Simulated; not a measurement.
Harmonic frequencies (cm⁻¹) at PBE0-D4/def2-TZVP from the program: 132, 301, 358, 550, 569, 604, 650, 787, 836, 920, 966, 986, 1054, 1172, 1290, 1466, 1881, 2221, 2230, 3037, 3093.

Task: Which molecule is it?
A. `O=C1OC1[SiH3]`
B. `[GaH2][N]1BC1`
C. `O=C1C[SiH]1O`
D. `O=C1CO[SiH2]1`

Result: D.

Wall-clock times of runs on species here: PBE0-D4/def2-TZVP vibrational analysis (4 runs), 2.9 to 3.1 min each. They ran on 2 threads of Arm Neoverse V1 or Arm Neoverse V2. Shared hosts; development build.
